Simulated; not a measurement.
Harmonic vibrations of Au(NCMe)H (C2H4AuN) by finite differences.

```yaml
crystal:
  periodic: [false, false, false]
  atoms:
    - {symbol: Au, position_ang: [-0.013584, 0.007940, -2.985044]}
    - {symbol: N, position_ang: [-0.009757, -0.000955, -0.862153]}
    - {symbol: C, position_ang: [-0.002552, -0.002937, 0.292562]}
    - {symbol: C, position_ang: [0.007766, -0.004742, 1.746986]}
    - {symbol: H, position_ang: [0.272212, 0.995532, 2.121871]}
    - {symbol: H, position_ang: [0.746388, -0.732006, 2.116492]}
    - {symbol: H, position_ang: [-0.986833, -0.278915, 2.129824]}
    - {symbol: H, position_ang: [-0.013640, 0.016073, -4.560538]}
basis:
  gaussian: {orbitals: def2-SVP}
hamiltonian: {xc: {name: B3LYP}, dispersion: d4}
scf: {omitted_lower_state_checks: [starts]}
phonons: {temperatures: {t_min: 298.15, t_max: 900, t_step: 200}}
```

```sh
$ dft run in.yaml --threads 4 --pin off --events-out ev --progress --plain --max-ram 3916MiB
```

Output, abridged:

```
Functional definition: B3LYP
mean field -7321.49582695 eV, -269.0600089523 hartree, gradient 3.4e-5 eV, S^2 0.000000; 0 other end points of the search recorded, 0 dependent functions left out
mean field -7321.49581658 eV, -269.0600085714 hartree, gradient 2.3e-6 eV, S^2 0.000000; 0 other end points of the search recorded, 0 dependent functions left out
mean field -7321.49580802 eV, -269.0600082565 hartree, gradient 2.3e-6 eV, S^2 0.000000; 0 other end points of the search recorded, 0 dependent functions left out
mean field -7321.49581505 eV, -269.0600085151 hartree, gradient 2.3e-6 eV, S^2 0.000000; 0 other end points of the search recorded, 0 dependent functions left out
mean field -7321.49580955 eV, -269.0600083127 hartree, gradient 2.3e-6 eV, S^2 0.000000; 0 other end points of the search recorded, 0 dependent functions left out
mean field -7321.49566506 eV, -269.0600030030 hartree, gradient 2.2e-6 eV, S^2 0.000000; 0 other end points of the search recorded, 0 dependent functions left out
mean field -7321.49585244 eV, -269.0600098892 hartree, gradient 2.1e-6 eV, S^2 0.000000; 0 other end points of the search recorded, 0 dependent functions left out
mean field -7321.49581391 eV, -269.0600084732 hartree, gradient 2.0e-6 eV, S^2 0.000000; 0 other end points of the search recorded, 0 dependent functions left out
mean field -7321.49581444 eV, -269.0600084927 hartree, gradient 1.4e-6 eV, S^2 0.000000; 0 other end points of the search recorded, 0 dependent functions left out
mean field -7321.49581413 eV, -269.0600084810 hartree, gradient 1.9e-6 eV, S^2 0.000000; 0 other end points of the search recorded, 0 dependent functions left out
mean field -7321.49581426 eV, -269.0600084858 hartree, gradient 1.6e-6 eV, S^2 0.000000; 0 other end points of the search recorded, 0 dependent functions left out
mean field -7321.49540522 eV, -269.0599934541 hartree, gradient 2.5e-6 eV, S^2 0.000000; 0 other end points of the search recorded, 0 dependent functions left out
mean field -7321.49542101 eV, -269.0599940342 hartree, gradient 2.6e-6 eV, S^2 0.000000; 0 other end points of the search recorded, 0 dependent functions left out
mean field -7321.49579633 eV, -269.0600078270 hartree, gradient 1.6e-6 eV, S^2 0.000000; 0 other end points of the search recorded, 0 dependent functions left out
mean field -7321.49579327 eV, -269.0600077145 hartree, gradient 1.4e-6 eV, S^2 0.000000; 0 other end points of the search recorded, 0 dependent functions left out
mean field -7321.49579572 eV, -269.0600078045 hartree, gradient 1.4e-6 eV, S^2 0.000000; 0 other end points of the search recorded, 0 dependent functions left out
mean field -7321.49579392 eV, -269.0600077385 hartree, gradient 1.2e-6 eV, S^2 0.000000; 0 other end points of the search recorded, 0 dependent functions left out
mean field -7321.49535486 eV, -269.0599916032 hartree, gradient 1.9e-6 eV, S^2 0.000000; 0 other end points of the search recorded, 0 dependent functions left out
mean field -7321.49530213 eV, -269.0599896655 hartree, gradient 1.7e-6 eV, S^2 0.000000; 0 other end points of the search recorded, 0 dependent functions left out
mean field -7321.49566009 eV, -269.0600028203 hartree, gradient 2.6e-6 eV, S^2 0.000000; 0 other end points of the search recorded, 0 dependent functions left out
mean field -7321.49565714 eV, -269.0600027117 hartree, gradient 2.8e-6 eV, S^2 0.000000; 0 other end points of the search recorded, 0 dependent functions left out
mean field -7321.49565824 eV, -269.0600027522 hartree, gradient 2.6e-6 eV, S^2 0.000000; 0 other end points of the search recorded, 0 dependent functions left out
mean field -7321.49565907 eV, -269.0600027828 hartree, gradient 2.5e-6 eV, S^2 0.000000; 0 other end points of the search recorded, 0 dependent functions left out
mean field -7321.49571764 eV, -269.0600049353 hartree, gradient 2.0e-6 eV, S^2 0.000000; 0 other end points of the search recorded, 0 dependent functions left out
mean field -7321.49562246 eV, -269.0600014376 hartree, gradient 1.5e-6 eV, S^2 0.000000; 0 other end points of the search recorded, 0 dependent functions left out
mean field -7321.49580875 eV, -269.0600082834 hartree, gradient 9.4e-7 eV, S^2 0.000000; 0 other end points of the search recorded, 0 dependent functions left out
mean field -7321.49580962 eV, -269.0600083154 hartree, gradient 8.5e-7 eV, S^2 0.000000; 0 other end points of the search recorded, 0 dependent functions left out
mean field -7321.49574031 eV, -269.0600057682 hartree, gradient 8.5e-7 eV, S^2 0.000000; 0 other end points of the search recorded, 0 dependent functions left out
mean field -7321.49573691 eV, -269.0600056433 hartree, gradient 1.4e-6 eV, S^2 0.000000; 0 other end points of the search recorded, 0 dependent functions left out
mean field -7321.49581507 eV, -269.0600085156 hartree, gradient 7.4e-7 eV, S^2 0.000000; 0 other end points of the search recorded, 0 dependent functions left out
mean field -7321.49578817 eV, -269.0600075271 hartree, gradient 2.4e-6 eV, S^2 0.000000; 0 other end points of the search recorded, 0 dependent functions left out
mean field -7321.49577355 eV, -269.0600069898 hartree, gradient 1.9e-6 eV, S^2 0.000000; 0 other end points of the search recorded, 0 dependent functions left out
mean field -7321.49577269 eV, -269.0600069584 hartree, gradient 1.2e-6 eV, S^2 0.000000; 0 other end points of the search recorded, 0 dependent functions left out
mean field -7321.49577257 eV, -269.0600069538 hartree, gradient 1.1e-6 eV, S^2 0.000000; 0 other end points of the search recorded, 0 dependent functions left out
mean field -7321.49577618 eV, -269.0600070865 hartree, gradient 1.8e-6 eV, S^2 0.000000; 0 other end points of the search recorded, 0 dependent functions left out
mean field -7321.49581504 eV, -269.0600085148 hartree, gradient 2.7e-6 eV, S^2 0.000000; 0 other end points of the search recorded, 0 dependent functions left out
mean field -7321.49578879 eV, -269.0600075498 hartree, gradient 2.1e-6 eV, S^2 0.000000; 0 other end points of the search recorded, 0 dependent functions left out
mean field -7321.49573665 eV, -269.0600056337 hartree, gradient 1.6e-6 eV, S^2 0.000000; 0 other end points of the search recorded, 0 dependent functions left out
mean field -7321.49574223 eV, -269.0600058389 hartree, gradient 2.7e-6 eV, S^2 0.000000; 0 other end points of the search recorded, 0 dependent functions left out
mean field -7321.49580789 eV, -269.0600082517 hartree, gradient 1.1e-6 eV, S^2 0.000000; 0 other end points of the search recorded, 0 dependent functions left out
mean field -7321.49580968 eV, -269.0600083178 hartree, gradient 8.9e-7 eV, S^2 0.000000; 0 other end points of the search recorded, 0 dependent functions left out
mean field -7321.49581294 eV, -269.0600084374 hartree, gradient 2.8e-6 eV, S^2 0.000000; 0 other end points of the search recorded, 0 dependent functions left out
mean field -7321.49578941 eV, -269.0600075727 hartree, gradient 2.1e-6 eV, S^2 0.000000; 0 other end points of the search recorded, 0 dependent functions left out
mean field -7321.49581878 eV, -269.0600086521 hartree, gradient 1.6e-6 eV, S^2 0.000000; 0 other end points of the search recorded, 0 dependent functions left out
mean field -7321.49582715 eV, -269.0600089596 hartree, gradient 1.5e-6 eV, S^2 0.000000; 0 other end points of the search recorded, 0 dependent functions left out
mean field -7321.49582075 eV, -269.0600087245 hartree, gradient 1.5e-6 eV, S^2 0.000000; 0 other end points of the search recorded, 0 dependent functions left out
mean field -7321.49582518 eV, -269.0600088871 hartree, gradient 1.6e-6 eV, S^2 0.000000; 0 other end points of the search recorded, 0 dependent functions left out
mean field -7321.49575981 eV, -269.0600064848 hartree, gradient 2.3e-6 eV, S^2 0.000000; 0 other end points of the search recorded, 0 dependent functions left out
mean field -7321.49578115 eV, -269.0600072693 hartree, gradient 1.9e-6 eV, S^2 0.000000; 0 other end points of the search recorded, 0 dependent functions left out
Total energy: -7321.72235251 eV, -269.0683336130 hartree
Atom 0 at    -0.013584     0.007940    -2.985044 Å, force     0.001839     0.000998    -0.004227 eV/Å
Atom 1 at    -0.009757    -0.000955    -0.862153 Å, force    -0.000005    -0.000003     0.004365 eV/Å
Atom 2 at    -0.002552    -0.002937     0.292562 Å, force     0.000575     0.000408    -0.003414 eV/Å
Atom 3 at     0.007766    -0.004742     1.746986 Å, force     0.000343     0.000010    -0.001416 eV/Å
Atom 4 at     0.272212     0.995532     2.121871 Å, force    -0.000410    -0.000305     0.001165 eV/Å
Atom 5 at     0.746388    -0.732006     2.116492 Å, force    -0.000516    -0.000063     0.001045 eV/Å
Atom 6 at    -0.986833    -0.278915     2.129824 Å, force    -0.000157    -0.000132     0.000496 eV/Å
Atom 7 at    -0.013640     0.016073    -4.560538 Å, force    -0.001669    -0.000914     0.001986 eV/Å
Dipole moment:     0.007013    -0.005051     1.724908 e Å
Vibrations: 88.38 88.38 227.01 382.55 382.62 622.90 622.91 964.13 1037.78 1037.89 1385.75 1435.59 1435.61 2211.24 2414.02 3048.17 3143.56 3143.74 cm⁻¹, zero-point energy 1.467491 eV
Checks for a lower state left out: starts
```

Run time 47 s (4 threads of Arm Neoverse V1 on a shared host).

In the def2 sets Au takes a core potential; there is no spin–orbit coupling.
